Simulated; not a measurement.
Relaxation of [PH4]+ (start shape: square pyramidal with the centre at the apex). Method: frozen-core CCSD(T)/def2-TZVP, restricted.

Input:
```yaml
crystal:
  periodic: [false, false, false]
  atoms:
    - { symbol: P, position_ang: [0.0, 0.0, 0.4918] }
    - { symbol: H, position_ang: [1.3184, 0.0, -0.123] }
    - { symbol: H, position_ang: [0.0, 1.3184, -0.123] }
    - { symbol: H, position_ang: [-1.3184, 0.0, -0.123] }
    - { symbol: H, position_ang: [0.0, -1.3184, -0.123] }
basis:
  gaussian: { orbitals: def2-TZVP }
correlation:
  method: ccsd_t
scf:
  omitted_lower_state_checks: [cluster_reference, increment]
total_charge: 1
magnetization:
  spin_polarized: false
relax:
  f_tol: 0.004
  max_steps: 150
  escape_saddle: false
```

Output:

```
[...]
cycle   1  -5.50945157 eV  change   -5.2e-1 eV  update   5.8e-2  0.03 s
cycle   2  -5.72003296 eV  change   -2.1e-1 eV  update   2.0e-2  0.02 s
cycle   3  -5.73132598 eV  change   -1.1e-2 eV  update   4.8e-3  0.02 s
cycle   4  -5.73170863 eV  change   -3.8e-4 eV  update   1.5e-3  0.02 s
cycle   5  -5.73117277 eV  change    5.4e-4 eV  update   3.8e-4  0.02 s
cycle   6  -5.73122028 eV  change   -4.8e-5 eV  update   9.8e-5  0.02 s
cycle   7  -5.73122694 eV  change   -6.7e-6 eV  update   2.6e-5  0.02 s
cycle   8  -5.73121766 eV  change    9.3e-6 eV  update   8.0e-6  0.02 s
cycle   9  -5.73121502 eV  change    2.6e-6 eV  update   1.8e-6  0.02 s
perturbative tasks: 0 of 84
perturbative tasks: 32 of 84
perturbative tasks: 64 of 84
perturbative correction -0.24462762 eV, -0.0089898991 hartree
the calculation of the forces begins
relax step   4: F+E_penalty+E_count = -9329.70922986 eV  Δ(F+E_penalty+E_count) = -7.279e-2 eV  max|allowed force component| = 3.086e-1 eV/Å  Δτ_max = 0.0296 Å  (35 SCF iters, accepted)
these checks for a lower state are left out or cut short: starts, cluster_reference, orbital_swaps, neighbouring_geometries, increment
integrals: 0.03 GiB planned
473 factors; integrals over basis functions are off by at most 1.2e-3 eV
mean field: 0.08 GiB planned
mean field -9323.75583892 eV, -342.6417072114 hartree, gradient 7.2e-7 eV, S^2 0.000000; 0 other end points of the search recorded, 0 dependent functions left out
5 core orbitals not correlated
reference -9323.75583892 eV, -342.6417072114 hartree; 4, 4 occupied and 52, 52 virtual orbitals, 473 factors
densities: 0.12 GiB planned
second order -4.98607321 eV of doubles, -0.00000000 eV of singles
coupled cluster: 0.10 GiB planned
cycle   1  -5.50430673 eV  change   -5.2e-1 eV  update   5.7e-2  0.03 s
cycle   2  -5.71036480 eV  change   -2.1e-1 eV  update   2.0e-2  0.02 s
cycle   3  -5.72140321 eV  change   -1.1e-2 eV  update   4.6e-3  0.02 s
cycle   4  -5.72158291 eV  change   -1.8e-4 eV  update   1.4e-3  0.02 s
cycle   5  -5.72106173 eV  change    5.2e-4 eV  update   3.7e-4  0.02 s
cycle   6  -5.72109606 eV  change   -3.4e-5 eV  update   9.5e-5  0.02 s
cycle   7  -5.72110395 eV  change   -7.9e-6 eV  update   2.4e-5  0.02 s
cycle   8  -5.72109373 eV  change    1.0e-5 eV  update   7.2e-6  0.02 s
cycle   9  -5.72109178 eV  change    1.9e-6 eV  update   1.6e-6  0.02 s
perturbative tasks: 0 of 84
perturbative tasks: 32 of 84
perturbative tasks: 64 of 84
perturbative correction -0.24161665 eV, -0.0088792480 hartree
the calculation of the forces begins
relax step   5: F+E_penalty+E_count = -9329.71854734 eV  Δ(F+E_penalty+E_count) = -9.317e-3 eV  max|allowed force component| = 4.885e-2 eV/Å  Δτ_max = 0.0302 Å  (35 SCF iters, accepted)
these checks for a lower state are left out or cut short: starts, cluster_reference, orbital_swaps, neighbouring_geometries, increment
integrals: 0.03 GiB planned
473 factors; integrals over basis functions are off by at most 1.2e-3 eV
mean field: 0.08 GiB planned
mean field evaluation 64: about -9323.7561 eV, gradient 5.5e-7 eV
mean field -9323.75613000 eV, -342.6417179086 hartree, gradient 5.5e-7 eV, S^2 0.000000; 0 other end points of the search recorded, 0 dependent functions left out
5 core orbitals not correlated
reference -9323.75613000 eV, -342.6417179086 hartree; 4, 4 occupied and 52, 52 virtual orbitals, 473 factors
densities: 0.12 GiB planned
second order -4.98506559 eV of doubles, -0.00000000 eV of singles
coupled cluster: 0.10 GiB planned
cycle   1  -5.50417658 eV  change   -5.2e-1 eV  update   5.7e-2  0.03 s
cycle   2  -5.71072972 eV  change   -2.1e-1 eV  update   2.0e-2  0.02 s
cycle   3  -5.72168531 eV  change   -1.1e-2 eV  update   4.6e-3  0.02 s
cycle   4  -5.72189991 eV  change   -2.1e-4 eV  update   1.4e-3  0.02 s
cycle   5  -5.72137708 eV  change    5.2e-4 eV  update   3.7e-4  0.02 s
cycle   6  -5.72141583 eV  change   -3.9e-5 eV  update   9.5e-5  0.02 s
cycle   7  -5.72142278 eV  change   -7.0e-6 eV  update   2.4e-5  0.02 s
cycle   8  -5.72141381 eV  change    9.0e-6 eV  update   7.3e-6  0.02 s
cycle   9  -5.72141135 eV  change    2.5e-6 eV  update   1.7e-6  0.02 s
perturbative tasks: 0 of 84
perturbative tasks: 32 of 84
perturbative tasks: 64 of 84
perturbative correction -0.24157482 eV, -0.0088777111 hartree
the calculation of the forces begins
relax step   6: F+E_penalty+E_count = -9329.71911618 eV  Δ(F+E_penalty+E_count) = -5.688e-4 eV  max|allowed force component| = 6.423e-2 eV/Å  Δτ_max = 0.0059 Å  (36 SCF iters, accepted)
these checks for a lower state are left out or cut short: starts, cluster_reference, orbital_swaps, neighbouring_geometries, increment
integrals: 0.03 GiB planned
473 factors; integrals over basis functions are off by at most 1.2e-3 eV
mean field: 0.08 GiB planned
mean field -9323.75526144 eV, -342.6416859895 hartree, gradient 2.8e-6 eV, S^2 0.000000; 0 other end points of the search recorded, 0 dependent functions left out
5 core orbitals not correlated
reference -9323.75526144 eV, -342.6416859895 hartree; 4, 4 occupied and 52, 52 virtual orbitals, 473 factors
densities: 0.12 GiB planned
second order -4.98555086 eV of doubles, -0.00000000 eV of singles
coupled cluster: 0.10 GiB planned
cycle   1  -5.50460433 eV  change   -5.2e-1 eV  update   5.7e-2  0.03 s
cycle   2  -5.71134524 eV  change   -2.1e-1 eV  update   2.0e-2  0.02 s
cycle   3  -5.72235002 eV  change   -1.1e-2 eV  update   4.6e-3  0.02 s
cycle   4  -5.72256922 eV  change   -2.2e-4 eV  update   1.4e-3  0.02 s
cycle   5  -5.72204541 eV  change    5.2e-4 eV  update   3.7e-4  0.02 s
cycle   6  -5.72208327 eV  change   -3.8e-5 eV  update   9.5e-5  0.02 s
cycle   7  -5.72209104 eV  change   -7.8e-6 eV  update   2.4e-5  0.02 s
cycle   8  -5.72208134 eV  change    9.7e-6 eV  update   7.3e-6  0.02 s
cycle   9  -5.72207875 eV  change    2.6e-6 eV  update   1.7e-6  0.02 s
perturbative tasks: 0 of 84
perturbative tasks: 32 of 84
perturbative tasks: 64 of 84
perturbative correction -0.24183205 eV, -0.0088871639 hartree
the calculation of the forces begins
relax step   7: F+E_penalty+E_count = -9329.71917224 eV  Δ(F+E_penalty+E_count) = -5.606e-5 eV  max|allowed force component| = 5.292e-4 eV/Å  Δτ_max = 0.0012 Å  (28 SCF iters, accepted)
these checks for a lower state are left out or cut short: cluster_reference, increment
integrals: 0.03 GiB planned
473 factors; integrals over basis functions are off by at most 1.2e-3 eV
mean field: 0.08 GiB planned
mean field -9323.75526144 eV, -342.6416859895 hartree, gradient 2.8e-6 eV, S^2 0.000000; 1 other end points of the search recorded, 0 dependent functions left out
5 core orbitals not correlated
reference -9323.75526144 eV, -342.6416859895 hartree; 4, 4 occupied and 52, 52 virtual orbitals, 473 factors
densities: 0.12 GiB planned
second order -4.98555086 eV of doubles, -0.00000000 eV of singles
coupled cluster: 0.10 GiB planned
cycle   1  -5.50460433 eV  change   -5.2e-1 eV  update   5.7e-2  0.03 s
cycle   2  -5.71134524 eV  change   -2.1e-1 eV  update   2.0e-2  0.02 s
cycle   3  -5.72235002 eV  change   -1.1e-2 eV  update   4.6e-3  0.02 s
cycle   4  -5.72256922 eV  change   -2.2e-4 eV  update   1.4e-3  0.02 s
cycle   5  -5.72204541 eV  change    5.2e-4 eV  update   3.7e-4  0.02 s
cycle   6  -5.72208327 eV  change   -3.8e-5 eV  update   9.5e-5  0.02 s
cycle   7  -5.72209104 eV  change   -7.8e-6 eV  update   2.4e-5  0.02 s
cycle   8  -5.72208134 eV  change    9.7e-6 eV  update   7.3e-6  0.02 s
cycle   9  -5.72207875 eV  change    2.6e-6 eV  update   1.7e-6  0.02 s
perturbative tasks: 0 of 84
perturbative tasks: 32 of 84
perturbative tasks: 64 of 84
perturbative correction -0.24183205 eV, -0.0088871638 hartree
the calculation of the forces begins
Total energy: -9329.71917223 eV, -342.8608556688 hartree
Atom 0 at     0.000000    -0.000000     0.857241 Å, force    -0.000000     0.000000    -0.000529 eV/Å
Atom 1 at     1.024849     0.000000    -0.214361 Å, force    -0.000082     0.000000     0.000135 eV/Å
Atom 2 at    -0.000000     1.024850    -0.214360 Å, force     0.000000    -0.000096     0.000130 eV/Å
Atom 3 at    -1.024849     0.000000    -0.214361 Å, force     0.000082     0.000000     0.000135 eV/Å
Atom 4 at     0.000000    -1.024850    -0.214360 Å, force     0.000000     0.000096     0.000130 eV/Å
Dipole moment:    -0.000000    -0.000000    -0.417702 e Å
Checks for a lower state left out: cluster_reference, increment
```

Vibrations at the relaxed geometry, end of the output:

```
perturbative tasks: 0 of 84
perturbative tasks: 32 of 84
perturbative tasks: 64 of 84
perturbative correction -0.24189174 eV, -0.0088893575 hartree
the calculation of the forces begins
WARN: phonons: modes at or below zero, which the zero-point energy, F, S and C_V leave out: 2, the lowest at -972.51 cm⁻¹ …
Total energy: -9329.71916934 eV, -342.8608555625 hartree
Atom 0 at     0.000000     0.000000     0.857241 Å, force    -0.000000     0.000000    -0.000533 eV/Å
Atom 1 at     1.024849     0.000000    -0.214361 Å, force    -0.000082     0.000000     0.000136 eV/Å
Atom 2 at     0.000000     1.024850    -0.214359 Å, force     0.000000    -0.000095     0.000131 eV/Å
Atom 3 at    -1.024849     0.000000    -0.214361 Å, force     0.000082     0.000000     0.000136 eV/Å
Atom 4 at     0.000000    -1.024850    -0.214359 Å, force     0.000000     0.000095     0.000131 eV/Å
Dipole moment:     0.000000     0.000000    -0.417702 e Å
Vibrations: -972.51 -972.50 586.06 1137.48 1187.14 2150.57 2159.66 2160.84 2160.84 cm⁻¹, zero-point energy 0.715550 eV
Checks for a lower state left out: cluster_reference, increment
```

Outcome: the intended bonds are there, in a shape that is four-coordinate with largest angles of 87° and 87°; saddle of order 2, 972i, 972i cm⁻¹. The symmetry of the start probably held the run here. Following the imaginary modes down leads 3.41 eV lower, to a minimum (same bonds, tetrahedral; Td). Bonds are judged by distance (1.2 times the sum of covalent radii, 1.32 for bridging hydrogen, 1.5 where pieces are held stiffly; atoms across a flat four-ring of two O, N, S or halogen bridges, and doubly bridged s-block atoms, are not joined).
